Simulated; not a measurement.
Problem. The radon ion Rn+, 85 electrons, occupied as [Hg] 6p(up 2.5, down 2.5) (fractional occupations, a model configuration). Method: scalar-relativistic Kohn-Sham, PBE, spin-polarised, spherical densities, finite nucleus; Fermi nuclear charge, rms radius 5.6915 fm; computed with a radial shooting solver on a logarithmic mesh with Libxc functionals. Some entries of the table are withheld. Estimate them.

orbital  occ.  eigenvalue (hartree)  <r> (bohr)  r(max) (bohr)
1s          2             -3622.064     0.01504       0.009128
2s          2             -659.9229     0.06326        0.05343
2p          6                   (1)     0.05800            (2)
3s          2             -162.1161      0.1632         0.1508
3p          6             -133.8141      0.1660         0.1519
3d         10             -106.6317      0.1506         0.1239
4s          2             -38.91066      0.3567         0.3375
4p          6             -29.63953      0.3816         0.3577
4d         10                   (3)      0.3987         0.3622
4f         14              -8.31065      0.4071         0.3208
5s          2              -7.74838      0.7690         0.7199
5p          6              -5.04221      0.8705         0.8007
5d         10              -2.04499       1.075         0.9347
6s          2              -1.12997       1.837          1.639
6p          5              -0.58611       2.348          2.023

Solution. 
(1) 2p eigenvalue (hartree): -559.8897
(2) 2p r(max) (bohr): 0.04490
(3) 4d eigenvalue (hartree): -19.43371

The calculation behind this took 0.28 s of wall time on one thread (processor not recorded).
